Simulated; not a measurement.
A made-up structure of C₃H₅B, closed shell:

```csv
atom,x (Å),y (Å),z (Å)
B1,-0.0800,2.0584,-1.0401
C2,-0.0322,0.7267,-0.3659
C3,0.0041,-0.3557,0.1819
C4,0.0557,-1.6442,0.8323
H5,0.1976,2.1556,-2.1987
H6,-0.3962,3.0326,-0.4240
H7,1.0903,-1.8794,1.0988
H8,-0.3000,-2.4353,0.1673
H9,0.2804,-1.1596,-0.4514
```

It is relaxed with PBE-D4/def2-SVP and then PBE0-D4/def2-TZVP. Atoms count as bonded within 1.22 times the sum of their covalent radii (H–H: 0.88 Å). The end point is not checked to be a true minimum.

(1) Does its bonding change? (Judge from chemistry; the calculation decides.)

Answers

(1) Computed: Yes. Formed: C4–H9; broken: C3–H9.

Where it ends: The first stage lowers the energy by 3.83 eV in 13 steps. It ends as C₃H₅B ([BH2][C][C][CH3]):
```xyz
9
angstrom
B -0.2347 2.1961 -1.0426
C -0.0270 0.8114 -0.5231
C 0.1401 -0.3136 -0.0995
C 0.3453 -1.6537 0.3988
H -0.7222 2.3665 -2.1206
H 0.0854 3.1396 -0.3822
H 0.4138 -1.6723 1.4890
H -0.4613 -2.3203 0.0837
H 1.2804 -2.0546 -0.0033
```

Labels in which every atom is bracketed show which atoms are joined, not bond orders.

For scale, one of the runs: PBE0-D4/def2-TZVP relaxation, 154 basis functions, launched by `dft run in.yaml --threads 2 --pin off --events-out ev --progress --plain --max-ram 4352MiB`. Hardware: 2 CPU threads of an Intel Xeon Platinum 8259CL, shared host. Wall time about 25 s.
